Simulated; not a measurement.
Reactions of FH$_{5}$NPSi (`N[SiH](F)P`).

Calculated with an electronic-structure code (gas phase, PBE0-D4/def2-TZVP geometries, no zero-point term in ΔE). CCSD(T)/CBS is the MP2 limit (def2-TZVPP, def2-QZVPP) plus CCSD(T) − MP2 in def2-TZVPP, frozen cores. This one scheme is used for every species. Double bonds are as drawn, so ΔE can hold a change between cis and trans. Functionals use def2-TZVPP. For As, Mg outer-core shells are correlated without core-valence functions, which leaves a few kJ/mol of doubt a bond. Scalar relativity is left out up to krypton. Each species was taken in one conformer, which may not be the lowest.

```tsv
reaction	CCSD(T)/CBS(def2) (kJ/mol)
`N[SiH](F)P` + CH₃NH₂ → `CN[SiH](N)F` + PH₃	-55
`N[SiH](F)P` + `[OH][AlH][SiH2]O` → `[OH][AlH][SiH2]P` + `N[SiH](O)F`	?
`N[SiH](F)P` + CH₃OH → `CO[SiH](N)F` + PH₃	?
`N[SiH](F)P` + `[CH3][Mg][F]` → `C[SiH](F)P` + `[NH2][Mg][F]`	3
`N[SiH](F)P` + `F[SiH3]` → PH₃ + `N[SiH](F)[SiH2]F`	41
`N[SiH](F)P` + `O[AsH2]` → `PO[AsH2]` + `N[SiH2]F`	37
`N[SiH](F)P` + `[SiH3]C1O[SiH2]1` → `F[SiH2]P` + `N[SiH2]C1O[SiH2]1`	23
`N[SiH](F)P` + `C[S][Al]([CH3])[Cl]` → `C[Si](N)(F)P` + `[CH3][Al]([SH])[Cl]`	?
`N[SiH](F)P` + `CCO[SiH3]` → `CCO[SiH2]P` + `N[SiH2]F`	-1
`N[SiH](F)P` + `B/C=C/[SiH3]` → `B/C=C\[SiH](N)F` + `[SiH3]P`	1
```

**Question.** Fill in the missing values. (Estimate.)

**Answer.** The calculation gave: `N[SiH](F)P` + `[OH][AlH][SiH2]O` → `[OH][AlH][SiH2]P` + `N[SiH](O)F`: -52.4 kJ/mol; `N[SiH](F)P` + CH₃OH → `CO[SiH](N)F` + PH₃: -95.5 kJ/mol; `N[SiH](F)P` + `C[S][Al]([CH3])[Cl]` → `C[Si](N)(F)P` + `[CH3][Al]([SH])[Cl]`: -69.9 kJ/mol.

Largest T1 diagnostic: 0.014, for `[OH][AlH][SiH2]P`.

Wall-clock times of runs on species here (4 to 14 atoms): PBE0-D4/def2-TZVPP single point (28 runs), 0.55 to 7 s each; MP2/def2-QZVPP single point (22 runs), 4.9 to 36 s each; PBE0-D4/def2-TZVP relaxation (28 runs), 2.5 s to 2.6 min each; PBE0-D4/def2-TZVP vibrational analysis (24 runs), 7.5 s to 10 min each. They ran on 2 to 4 threads of various AMD EPYC, Arm Neoverse and Intel Xeon processors (where recorded). Some hosts were shared, so the times are rough. The program was a development build.
